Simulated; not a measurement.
Consider the formal exchange of groups at a C–B bond: `CBCBO` + BH₃ → `BCBC` + `BO`.

Computed with an electronic-structure code on PBE0-D4/def2-TZVP structures; ΔE is electronic, products minus reactants. CBS: MP2 limit from def2 TZ/QZ plus the TZ coupled-cluster correction, frozen cores. This one scheme is used for every species. Functionals use def2-TZVPP. B3LYP here is the variant with VWN-RPA as its local correlation; programs differ in this. One conformer a species, not always the lowest.

```tsv
level	ΔE (kcal/mol)	difference from CCSD(T)/CBS
PBE-D4	-2.2	-1.1
r2SCAN-D4	-1.6	-0.5
PBE0-D4	-1.6	-0.5
B3LYP-D4	-1.5	-0.4
ωB97X-V	-1.2	-0.1
ωB97M-V	-1.4	-0.3
B2PLYP	-1.4	-0.3
PBE	-2.4	-1.3
r2SCAN	-1.7	-0.6
PBE0	-1.8	-0.7
B3LYP	-1.7	-0.6
HF/def2-TZVPP	-0.3	0.8
MP2/def2-TZVPP	-1.0	0.1
SCS-MP2/def2-TZVPP	-0.9	0.2
CCSD/def2-TZVPP	-0.8	0.3
CCSD(T)/def2-TZVPP	-1.0	0.1
HF/def2-QZVPP	-0.4	0.7
MP2/def2-QZVPP	-1.1	0.0
SCS-MP2/def2-QZVPP	-1.0	0.1
HF/CBS(def2)	-0.4	0.7
MP2/CBS(def2)	-1.2	-0.1
CCSD/CBS(def2)	-1.0	0.1
CCSD(T)/CBS	-1.1	0
```

Largest T1 diagnostic among the species: 0.014.

CCSD(T)/CBS has its own doubt, a few kJ/mol and more with outer-core shells, so smaller differences from it don't rank the levels.

Wall times of runs on species here (4 to 13 atoms): PBE0-D4/def2-TZVPP single point (4 runs), 0.45 to 4 s each; CCSD(T)/def2-TZVPP single point (4 runs), 0.85 s to 8.6 min each. They ran on 2 to 4 threads of Arm Neoverse V1 (where recorded). Some hosts were shared, and the program was a development build.
